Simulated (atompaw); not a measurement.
PBEsol PAW (atompaw) dataset for lithium (Li), scalar-relativistic all-electron reference.

Li (Z = 3), PAW, made with atompaw 4.2.0.5 (PBEsol, scalar-relativistic). Core [He], reference 2s0.5 2p0 (charge +0.5). Waves: 2s (bound): rc 2.65 bohr; 2s channel at 1.3 Ry: rc 3.00 bohr; 2p (bound, empty): rc 3.00 bohr; 2p channel at 0.45 Ry: rc 3.00 bohr; 3d channel at -0.15 Ry: rc 3.00 bohr; 3d channel at 1.8 Ry: rc 3.00 bohr. Local part: bessel scheme, radius 2.05 bohr. Core correction: smooth core density matched at 1.50 bohr. Augmentation charge: besselshape compensation charge, radius 2.30 bohr; PAW radius 3.00 bohr; waves and projectors: custom rrkj gramschmidtortho.

Task: Does the generator finish with these settings?

Result: Yes, a potential is produced.

Task: Estimate the cutoffs (Ry, on a coarse ladder) from which the occupation-weighted sum of valence levels, in a spherical-Bessel basis at the reference potential, stays within 10 and 1 mRy of its value at 400 Ry.

Result: 6 Ry and 6 Ry.

Task: What does a ghost test show?

Result: No extra level below or beside the all-electron valence levels (s, p, d, f tested).

Task: Is the overlap operator S = 1 + Σ q|β⟩⟨β| positive definite (Bessel basis up to 400 Ry)?

Result: Yes: its lowest eigenvalue is 0.67 (s channel).

Timing: the atompaw run behind this needed 0.63 s (wall time) on one thread (processor not recorded).
